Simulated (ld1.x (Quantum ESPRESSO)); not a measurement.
## astatine (At): TM pseudisation with PBE, scalar-relativistic reference atom.

astatine, norm-conserving Troullier–Martins (Kleinman–Bylander form), made with ld1.x (Quantum ESPRESSO) 7.5 (PBE, scalar-relativistic). Core [Xe] 4f14 5d10, reference 6s2 6p5. Waves: 6s (bound): rc 1.85 bohr; 6p (bound): rc 1.85 bohr; 6d channel at -0.1 Ry: rc 1.65 bohr. Local part: all-electron potential smoothed inside 1.40 bohr (lloc = -1). Core correction: none.

All-electron outer shells of the reference configuration (PBE, scalar-relativistic, ld1.x):

```tsv
shell	level (eV)	outermost node (bohr)	outermost maximum (bohr)
5p	-116.83	0.46	0.82
5d	-39.62	0.49	0.97
6s	-19.37	0.93	1.70
6p	-6.67	1.07	2.19
```

Task: Does the generator finish with these settings?

Result: Yes, a potential is produced and its reference levels are reproduced.

Task: Estimate the cutoffs (Ry, on a coarse ladder) from which the occupation-weighted sum of valence levels, in a spherical-Bessel basis at the reference potential, stays within 10 and 1 mRy of its value at 400 Ry.

Result: 35 Ry and 70 Ry.

Task: What does a ghost test show?

Result: Ghost states, extra bound levels that the all-electron valence spectrum of the same l lacks: s at -189.6 eV, d at -75.6 eV, p at -55.9 eV, d at -3.7 eV. A true bound ghost makes a file unfit for plane-wave use.

Task: Tests: 6s2 6p4; 6s2 6p3; 6s2 6p2; 6s1 6p5; 6s2 6p4.5; 6s2 6p5.3; 6s1 6p6. Which has the largest error in its energy relative to the reference configuration, and how large is it?

Result: 6s2 6p2, with -87 meV (all-electron minus pseudo) on +56.81 eV.

The run behind this took 3 s of wall time on one thread (processor not recorded).
